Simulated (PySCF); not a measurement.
A GIAO shielding run with PySCF (density fitting, non-relativistic, gas phase) on `CS[Si@H]1[SiH2][Si@@H](C)[SiH2]1`, C2H12SSi4:

```
$ OMP_NUM_THREADS=1 python probes_run.py task.json out

{"job": {"kind": "nmr", "xc": "PBE0", "basis": "pcSseg-1"}, "charge": 0, "multiplicity": 1}
C      2.298070     0.993719    -0.104489
S      2.970855    -0.687075     0.012382
Si     1.116806    -1.789702     0.293847
Si    -0.257615    -0.857048     1.988486
Si    -1.765858    -0.147841     0.300888
C     -1.803925     1.744916     0.058835
Si    -0.505334    -1.277815    -1.359305
H      1.802287     1.256567     0.826354
H      1.602623     1.055714    -0.937606
H      3.136445     1.661414    -0.275390
H      1.716620    -3.118031     0.411295
H     -0.785814    -1.867474     2.912090
H      0.310587     0.157578     2.889253
H     -3.180254    -0.534180     0.456118
H     -2.255704     2.249381     0.908286
H     -2.372021     2.022250    -0.824679
H     -0.800659     2.144867    -0.060259
H     -0.094357    -0.523494    -2.553062
H     -1.142557    -2.474494    -1.920177
```

Hardware: 1 thread of an Arm Neoverse N1, shared host. The job also computes population analyses, field gradients, ring-centre shieldings.

(1) How large is the calculation?

(2) How long does it take, and how much memory does it need?

## Answers

(1) 96 electrons, 214 basis functions and 1231 auxiliary functions.

(2) 82 s of wall time, with 12 SCF cycles and 5 response iterations; peak memory 1.1 GiB. Times on a shared host scatter by some tens of per cent.
